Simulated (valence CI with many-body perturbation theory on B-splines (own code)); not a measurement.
## Valence orbitals of Fl74+

Calculated by configuration interaction combined with many-body perturbation theory (CI+MBPT): four valence electrons over a frozen Dirac-Fock core [Kr], a basis of 7 s, 7 p, 8 d, 6 f, 4 g, 1 h functions for each j, with the one-electron correlation potential Σ1, the two-electron term Σ2, the three-electron term Σ3, Breit, model QED; selected CI, second order for the rest, scaled by the run's own slope (own B-spline code, finite nucleus).

The last digits are not significant, and no measured levels were compared; by estimate large intervals hold to a few tenths of a per cent, small ones and those within an open d or f shell to about a per cent. Excitations out of the core, of the other parity, are not computed and may begin above about 260 eV (a cautious bound); beyond it only levels of the ground parity were kept, without lifetimes. The start configuration was taken from a lighter ion of the sequence.

These are the spectroscopic orbitals of the CI (the correlating ones are not listed), shaped by the core and the other valence electrons. h is the expectation value of the core's Dirac-Fock operator, without the valence repulsion; Σ1 is computed up to l = 3 at one energy for each symmetry, that of its lowest orbital but kept below the first core excitation, so for empty shells it is not the orbital's own correlation shift; Breit and QED include the response of the core.

```
Orbital  h (hartree)  Σ1 (cm⁻¹)  Breit (cm⁻¹)  QED (cm⁻¹)  ⟨r⟩ (bohr)
  5s1/2       -166.7     -14692         41206       27548      0.3585
  6s1/2      -109.33      -5904         21417       14780      0.5465
  7s1/2      -77.249      -3107         12363        8786      0.7751
  5p1/2      -162.56     -16109         62449        6670      0.3557
  6p1/2      -107.07      -6671         33301        3628      0.5462
  7p1/2      -75.885      -3549         19026        2173      0.7772
  5p3/2      -145.23     -10749         25327        6790      0.4011
  6p3/2      -97.689      -4853         14117        3834      0.6005
  7p3/2      -70.229      -2694         10252        2349      0.8413
  4d3/2      -227.83     -27531         55505       -2496      0.2239
  5d3/2      -139.19     -13701         25183        -775      0.3910
  6d3/2      -94.349      -6462         13903        -376      0.5967
  4d5/2      -221.17     -24781         35445         256      0.2323
  5d5/2      -136.05     -13182         16530         428      0.4011
  6d5/2      -92.601      -6132          9282         280      0.6088
  4f5/2      -207.57     -51087         23686       -3775      0.2062
  5f5/2         -130     -13583         10499       -1500      0.3807
  4f7/2      -205.41     -40010         10835       -2259      0.2099
  5f7/2      -128.94     -12311          4867        -805      0.3848
  5g7/2      -124.38                     1045        -790      0.3480
  5g9/2      -123.94                     -665        -458      0.3503
```

Among the shells of the start configuration 4d4, Σ1 is largest in size for 4d3/2, where it is 0.055 % of h.

Lowest root of each symmetry, sizes in configuration state functions:

```
J  Parity  Roots  Reference  Variational  Second order  Change by selected CI (cm⁻¹)  Change by second order (cm⁻¹)
0    even      5         34         5576         13623                         -7728                             -1
1    even      4         58        11215         42073                         -6389                             -5
2    even      8        105        17536         61959                         -7961                             -7
3    even      6         98        17895         74671                         -8023                             -8
4    even      7        110        17863         76105                         -7480                             -7
5    even      2         81        13160         71109                         -6723                             -8
6    even      2         68        10444         58350                         -7068                             -7
1     odd      1         98         7688         47215                        -10413                             -8
2     odd      2        140        13245         94558                         -8348                             -9
3     odd      1        155         9560         85553                         -9343                            -13
4     odd      2        144        15210         70799                         -7054                             -7
```

Timing: the run behind this took 40 s on one thread of Intel Xeon at 2.3 GHz. The host was shared with other jobs.
